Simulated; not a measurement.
`CO[Si](N)(F)[SiH3]` + `C=C(O)Cl` → `C=C(Cl)O[SiH3]` + `CO[SiH](N)F`  (cleavage of the Si–Si bond)

Computed with an electronic-structure code on PBE0-D4/def2-TZVP structures; ΔE is electronic, products minus reactants. CCSD(T)/CBS is the MP2 limit (def2-TZVPP, def2-QZVPP) plus CCSD(T) − MP2 in def2-TZVPP, frozen cores. Functionals use def2-TZVPP. B3LYP here is the variant with VWN-RPA as its local correlation; programs differ in this. Each species was taken in one conformer, which may not be the lowest.

```
             level  ΔE (kcal/mol)
            PBE-D4          -16.7
          B3LYP-D4          -22.6
               PBE          -16.9
SCS-MP2/def2-TZVPP          -26.0
   CCSD/def2-TZVPP          -23.7
    MP2/def2-QZVPP          -25.5
SCS-MP2/def2-QZVPP          -26.2
      HF/CBS(def2)          -28.6
```

Problem. What does CCSD(T)/CBS give? (An estimate is asked.)

Solution. The calculation gave: -23.2 kcal/mol. The listed levels differ from it by 6.5, 0.6, 6.3, -2.8, -0.5, -2.3, -3.0, -5.4 kcal/mol.

Largest T1 diagnostic among the species: 0.012.

From PBE to PBE0 (25 % exact exchange), in def2-TZVPP and without D4, ΔE moves by −1.9 kcal/mol. In def2-TZVPP, CCSD(T) changes the Hartree–Fock value by +5.0 kcal/mol (the triples alone add +0.6 kcal/mol) and MP2 changes it by +2.8 kcal/mol.

CCSD(T)/CBS has its own doubt, a few kJ/mol and more with outer-core shells, so smaller differences from it don't rank the levels.

Wall-clock times of runs on species here (7 to 14 atoms): PBE-D4/def2-TZVPP single point (4 runs), 1.2 to 3.5 s each on 2 to 4 threads, plus one NVIDIA H100 GPU for one of the runs; PBE0-D4/def2-TZVP vibrational analysis (2 runs), 44 to 87 s each on 2 to 4 threads. They ran on various AMD EPYC, Arm Neoverse and Intel Xeon processors (where recorded). Some hosts and some GPUs were shared, so the times are rough. The program was a development build.
